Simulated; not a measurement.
The numbers below are computed, except where a source is named.
Ionisation ladder of europium, from Eu44+ to Eu57+. Each ion is in the ground configuration listed by NIST, and IE = E(next ion) - E(this ion). Code: a radial shooting solver on a logarithmic mesh with Libxc functionals. Model: non-relativistic Kohn-Sham, TPSS, spin-polarised, spherical densities, point nucleus; open shells are filled with parallel spins first (spin-orbit coupling, left out, can overturn this in heavy ions); meta-GGA in the generalised Kohn-Sham scheme; relativity is left out, which matters for an element this heavy.

[
 {"species": "Eu44+", "configuration": "[Ar] 3d1", "E (hartree)": "-8754.4327", "IE, Delta-SCF (eV)": "3483.5", "-e(HOMO) (eV)": "3428.3", "HOMO": "3d up", "<r> HOMO (bohr)": "0.203", "IE, NIST (eV)": "3510", "kind": "theory", "error (eV)": "-26.5"},
 {"species": "Eu45+", "configuration": "[Ar]", "E (hartree)": "-8626.4175", "IE, Delta-SCF (eV)": "3789.8", "-e(HOMO) (eV)": "3742.2", "HOMO": "3p", "<r> HOMO (bohr)": "0.232", "IE, NIST (eV)": "3823", "kind": "theory", "error (eV)": "-33.2"},
 {"species": "Eu46+", "configuration": "[Ne] 3s2 3p5", "E (hartree)": "-8487.1457", "IE, Delta-SCF (eV)": "3884.3", "-e(HOMO) (eV)": "3837.2", "HOMO": "3p down", "<r> HOMO (bohr)": "0.231", "IE, NIST (eV)": "3921", "kind": "theory", "error (eV)": "-36.7"},
 {"species": "Eu47+", "configuration": "[Ne] 3s2 3p4", "E (hartree)": "-8344.3990", "IE, Delta-SCF (eV)": "3977.1", "-e(HOMO) (eV)": "3931.2", "HOMO": "3p down", "<r> HOMO (bohr)": "0.230", "IE, NIST (eV)": "4031", "kind": "theory", "error (eV)": "-53.9"},
 {"species": "Eu48+", "configuration": "[Ne] 3s2 3p3", "E (hartree)": "-8198.2427", "IE, Delta-SCF (eV)": "4103.4", "-e(HOMO) (eV)": "4054.5", "HOMO": "3p up", "<r> HOMO (bohr)": "0.228", "IE, NIST (eV)": "4131", "kind": "theory", "error (eV)": "-27.6"},
 {"species": "Eu49+", "configuration": "[Ne] 3s2 3p2", "E (hartree)": "-8047.4462", "IE, Delta-SCF (eV)": "4200.4", "-e(HOMO) (eV)": "4152.1", "HOMO": "3p up", "<r> HOMO (bohr)": "0.227", "IE, NIST (eV)": "4400", "kind": "theory", "error (eV)": "-199.6"},
 {"species": "Eu50+", "configuration": "[Ne] 3s2 3p1", "E (hartree)": "-7893.0826", "IE, Delta-SCF (eV)": "4295.7", "-e(HOMO) (eV)": "4248.5", "HOMO": "3p up", "<r> HOMO (bohr)": "0.226", "IE, NIST (eV)": "4513", "kind": "theory", "error (eV)": "-217.3"},
 {"species": "Eu51+", "configuration": "[Ne] 3s2", "E (hartree)": "-7735.2201", "IE, Delta-SCF (eV)": "4493.2", "-e(HOMO) (eV)": "4453.2", "HOMO": "3s", "<r> HOMO (bohr)": "0.237", "IE, NIST (eV)": "4729", "kind": "theory", "error (eV)": "-235.8"},
 {"species": "Eu52+", "configuration": "[Ne] 3s1", "E (hartree)": "-7570.0990", "IE, Delta-SCF (eV)": "4595.1", "-e(HOMO) (eV)": "4554.9", "HOMO": "3s up", "<r> HOMO (bohr)": "0.236", "IE, NIST (eV)": "4838", "kind": "theory", "error (eV)": "-242.9"},
 {"species": "Eu53+", "configuration": "[Ne]", "E (hartree)": "-7401.2315", "IE, Delta-SCF (eV)": "10814.2", "-e(HOMO) (eV)": "10683.5", "HOMO": "2p", "<r> HOMO (bohr)": "0.0852", "IE, NIST (eV)": "10880", "kind": "theory", "error (eV)": "-65.8"},
 {"species": "Eu54+", "configuration": "[He] 2s2 2p5", "E (hartree)": "-7003.8157", "IE, Delta-SCF (eV)": "11074.1", "-e(HOMO) (eV)": "10944.7", "HOMO": "2p down", "<r> HOMO (bohr)": "0.0847", "IE, NIST (eV)": "11153", "kind": "theory", "error (eV)": "-78.9"},
 {"species": "Eu55+", "configuration": "[He] 2s2 2p4", "E (hartree)": "-6596.8514", "IE, Delta-SCF (eV)": "11327.3", "-e(HOMO) (eV)": "11202.5", "HOMO": "2p down", "<r> HOMO (bohr)": "0.0842", "IE, NIST (eV)": "11457", "kind": "theory", "error (eV)": "-129.7"},
 {"species": "Eu56+", "configuration": "[He] 2s2 2p3", "E (hartree)": "-6180.5825", "IE, Delta-SCF (eV)": "11680.6", "-e(HOMO) (eV)": "11545.6", "HOMO": "2p up", "<r> HOMO (bohr)": "0.0834", "IE, NIST (eV)": "11739", "kind": "theory", "error (eV)": "-58.4"},
 {"species": "Eu57+", "configuration": "[He] 2s2 2p2", "E (hartree)": "-5751.3297", "IE, Delta-SCF (eV)": "11948.9", "-e(HOMO) (eV)": "11815.3", "HOMO": "2p up", "<r> HOMO (bohr)": "0.0829", "IE, NIST (eV)": "12718", "kind": "theory", "error (eV)": "-769.1"}
]

Reference values: NIST Atomic Spectra Database (exp. = measured, semi-emp. = semi-empirical, theory = theoretical value adopted there). The ionisation energy per charge of the ion left behind rises most, in proportion, at Eu53+ ([Ne]), from 86.700 to 200.26 eV. Relativity is left out here, which matters for elements this heavy. Open shells are spherical and high-spin; term and fine-structure splittings are not resolved.

Timing: 15 timed runs behind this took 0.05 to 0.11 s of wall time each (median 0.07 s), on one thread (processor not recorded).
